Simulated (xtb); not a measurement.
ClPb (SMILES [Cl][Pb]), doublet, geometry from GFN2-xTB (such geometries of metal compounds can be far from the true shape) (the spin is typed, not shown lowest).

xtb was given this input:
```
$ xtb mol.xyz --gfn 2 --uhf 1 --gbsa methanol --json

# file mol.xyz
2

Pb    -0.00000000    -0.00000000    -0.43472468
Cl     0.00000000     0.00000000     2.09690730
```

### Question
What does this run give for the dipole moment, partial charges in atom order, total energy?

### Answer

- dipole moment = 7.07 D
- partial charges in atom order = Pb1 0.58, Cl2 -0.58
- total energy = -6.868621 Ha
